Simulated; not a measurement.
The numbers below are computed, except where a source is named.
Isoelectronic series with 40 electrons, all held in the configuration [Kr] 4d4, which need not be the ground one along the series. Level of theory: scalar-relativistic Kohn-Sham, SCAN, spin-polarised, spherical densities, finite nucleus; open shells are filled with parallel spins first (spin-orbit coupling, left out, can overturn this in heavy ions); meta-GGA in the generalised Kohn-Sham scheme; Fermi nuclear charge, rms radius of each element as measured or else 0.836 A^(1/3) + 0.57 fm (a radial shooting solver on a logarithmic mesh with Libxc functionals). Total energies (hartree) and orbital eigenvalues (Ry):

| ion | E (hartree) | 4d up | 4p down |
|---|---|---|---|
| Cd8+ | -5576.85554 | -10.45846 | -14.68083 |
| Ba16+ | -8041.8504 | -30.10731 | -36.81339 |
| Gd24+ | -11016.3542 | -58.16069 | -67.65137 |
| Hf32+ | -14531.0275 | -94.50069 | -107.2424 |
| Hg40+ | -18626.3532 | -139.1362 | -155.7824 |
| Ra48+ | -23355.5436 | -192.1288 | -213.5510 |
| Cm56+ | -28791.5490 | -253.5705 | -280.8980 |
| Rf64+ | -35033.9563 | -323.5764 | -358.2432 |
| Cn72+ | -42226.3718 | -402.2792 | -446.0806 |

Timing: 9 timed runs behind this took 0.18 to 0.21 s of wall time each (median 0.19 s), on one thread (processor not recorded).
